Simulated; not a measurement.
Program: an electronic-structure code.

Input:

```yaml
crystal:
  periodic: [false, false, false]
  atoms:
    - { symbol: Si, position_ang: [-0.6886, -0.2308, 0.0431] }
    - { symbol: F, position_ang: [1.1806, -0.7595, 0.5407] }
    - { symbol: H, position_ang: [-0.54, -1.393, -0.8115] }
    - { symbol: H, position_ang: [-0.7837, -0.0673, 1.4807] }
    - { symbol: H, position_ang: [-1.8363, 0.5066, -0.5096] }
    - { symbol: H, position_ang: [1.745, 0.195, 0.0918] }
    - { symbol: Br, position_ang: [0.923, 1.7489, -0.8352] }
magnetization:
  spin_polarized: true
basis:
  gaussian: { orbitals: def2-SVP }
hamiltonian:
  xc: pbe
  dispersion: d4
md:
  timestep: 0.5
  n_steps: 25
  ensemble: nve
  temperature: 300.0
  initial_velocities: maxwell_boltzmann
  seed: 411602
  temperature_schedule: [{ n_steps: 10, end_temperature: 100.0 }]
```

Run as:

```bash
$ dft run input.yaml --threads 2 --pin off --max-ram 3072MiB --backend cpu --events-out ev --progress --plain --runs-dir out
```

Problem. What happens when this is run?

Solution. The program refused the input.

```
Error: invalid value for `md.temperature_schedule`: only applies to ensemble: nvt_langevin, nvt_nose_hoover or npt_langevin, whose set-point it moves — drop it or switch ensemble
```

Cost: the PBE-D4/def2-SVP dynamics run behind this (7 atoms in its input) lasted 0.04 s of wall time on 2 threads of Arm Neoverse N1. The host was shared with other jobs. The program was a development build.
